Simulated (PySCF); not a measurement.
Screening by computed properties: pick the candidate that meets the target.

Species are written as SMILES; each is one conformer at its optimised geometry, gas phase, non-relativistic unless stated. Electronic properties by PySCF.

Dipoles, sizes and rotational constants follow the conformer. The torsions of the flexible species, by atom-mapped SMILES:
- `[CH2:1]=[CH:2][CH+:3][CH2:4][S:5][C:6]([F:7])([F:8])[F:9]`: C1–C2–C3–C4 180°, C2–C3–C4–S5 168°, C3–C4–S5–C6 174°, C4–S5–C6–F7 59°
- `[CH2:1]=[CH:2][Si:3]1([S:4][SiH3:5])[CH2:6][CH2:7]1`: C1–C2–Si3–S4 0°, C2–Si3–S4–Si5 169°

Task: Wanted: dipole moment between 0.6 D and 0.9 D (wB97X-D/def2-SVPD) and lowest triplet excitation (Tamm–Dancoff) below 4 eV (TDA wB97X-D/def2-SVPD), at GFN2-xTB geometries. Which candidate meets both?
A. `CC1=CC=CC=C1`
B. `C#CC(C)=C=CC`
C. `C=C1OCC=C[SiH2]O1`
D. `C=C1C=CC=C1C`

Result: D. Computed values:
```
          species  dipole moment  lowest triplet excitation (Tamm–Dancoff)
     CC1=CC=CC=C1         0.39 D                                   4.25 eV
     C=C1C=CC=C1C         0.78 D                                   2.25 eV
     C#CC(C)=C=CC         1.01 D                                   3.82 eV
C=C1OCC=C[SiH2]O1         2.38 D                                   4.35 eV
```

Task: Wanted: HOMO–LUMO gap below 9.5 eV (wB97X-D/def2-SVPD) and static isotropic polarisability below 85 au (wB97X-D/def2-SVPD), at GFN2-xTB geometries. Which candidate meets both?
A. `c1c(cccc1)C`
B. `C=C[Si]1(S[SiH3])CC1`
C. `C=C[CH+]CSC(F)(F)F`
D. `C=C1C=CC=C1C`
E. `C=C1OCC=C[SiH2]O1`

Result: D. Computed values:
| species | HOMO–LUMO gap | static isotropic polarisability |
| --- | --- | --- |
| C=C[CH+]CSC(F)(F)F | 5.69 eV | 91.1 au |
| C=C1C=CC=C1C | 7.78 eV | 82.2 au |
| C=C[Si]1(S[SiH3])CC1 | 9.22 eV | 121.2 au |
| C=C1OCC=C[SiH2]O1 | 9.72 eV | 88.3 au |
| c1c(cccc1)C | 10.30 eV | 78.9 au |

Task: Wanted: HOMO energy below -8.4 eV (wB97X-D/def2-SVPD) and smallest rotational constant above 0.6 GHz (GFN2-xTB), at GFN2-xTB geometries. Which candidate meets both?
A. `C=C[CH+]CSC(F)(F)F`
B. `C=C[Si]1(S[SiH3])CC1`
C. `C=C1OCC=C[SiH2]O1`
D. `C=C1C=CC=C1C`

Result: C. Computed values:
```
             species  HOMO energy  smallest rotational constant
  C=C[CH+]CSC(F)(F)F    -13.51 eV                     0.530 GHz
   C=C1OCC=C[SiH2]O1     -8.58 eV                     1.222 GHz
C=C[Si]1(S[SiH3])CC1     -8.13 eV                     0.754 GHz
        C=C1C=CC=C1C     -7.90 eV                     1.794 GHz
```

Run times: 6 timed runs behind this (TDDFT wB97X-D/def2-SVPD; inputs of 15 to 17 atoms) took 33 s to 2 min of wall time each (median 56 s), on one thread of various Arm Neoverse and Intel Xeon processors (where recorded). Some hosts were shared, so the times are rough.
